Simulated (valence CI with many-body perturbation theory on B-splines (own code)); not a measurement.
# Sensitivity of CI+MBPT for Ds45+

Computed by relativistic CI+MBPT: five valence electrons over a frozen Dirac-Fock core [Kr] 4d10 4f14, radial functions for each j: 6 s, 6 p, 5 d, 3 f, 1 g, with the one-electron correlation potential Σ1 (screened to all orders), the two-electron term Σ2, the three-electron term Σ3, Breit, model QED; selected single and double excitations, second order for the rest, scaled by the run's own slope (own B-spline code, finite nucleus).

The last digits are not significant, and no measured levels were compared; by estimate large intervals hold to a few tenths of a per cent, small ones and those within an open d or f shell to about a per cent. The list stops below the first excitations out of the core. The start configuration was taken from a lighter ion of the sequence.

The reference run has the lowest level (5s^2 5p1/2^2 5p3/2) J=3/2 and an ionisation energy of 1843.74 eV. Its largest variational space holds 10000 state functions.

Levels are named by their leading jj configuration (3d3/2^4 stands for four electrons in 3d with j = 3/2), which in mixed levels can hold well under half, so a name can repeat and another be missing.

Changed runs:
A. selection threshold (hartree) 2e-08 → 2e-07; natural orbitals for correlation on → off
B. correlating orbitals by l 3 3 3 2 1 → 5 4 2 4 0; selection threshold (hartree) 2e-08 → 2e-07
C. hole-hole ladder in Σ2 on → off
D. start configuration 5s2 5p3 → 5s2 6p3 (bad on purpose)

Excitation energies of the reference run in cm⁻¹, and shifts in cm⁻¹:

```
                     Level  Reference      A      B      C
(5s^2 5p1/2^2 5d3/2) J=3/2    1315430    -43   +548    -11
(5s^2 5p1/2^2 5d5/2) J=5/2    1687300    -24   +724    -24
(5s^2 5p1/2 5p3/2^2) J=3/2    1866280   -214   -176   -201
(5s^2 5p1/2 5p3/2^2) J=5/2    1900760   -149   +125   -169
(5s^2 5p1/2 5p3/2^2) J=1/2    1948890    +18   +263    -77
(5s 5p1/2^2 5p3/2^2) J=5/2    2739250   -256    +69   -240
(5s 5p1/2^2 5p3/2^2) J=1/2    2842600    -26   +398   -109
(5s 5p1/2^2 5p3/2^2) J=3/2    2849570   -150   +332   -167
    Ionisation energy (eV)    1843.74  -0.08  -0.07  -0.03
```

Run D: It gave no result: the start configuration must fill the lowest shells above the core. The program said: "6p is not the lowest shell of its kind above the core".

Run times: 4 of the runs behind this needed 68 to 80 s of wall time each, on one thread of Arm Neoverse V2. The hosts were shared with other jobs, which can slow a run.
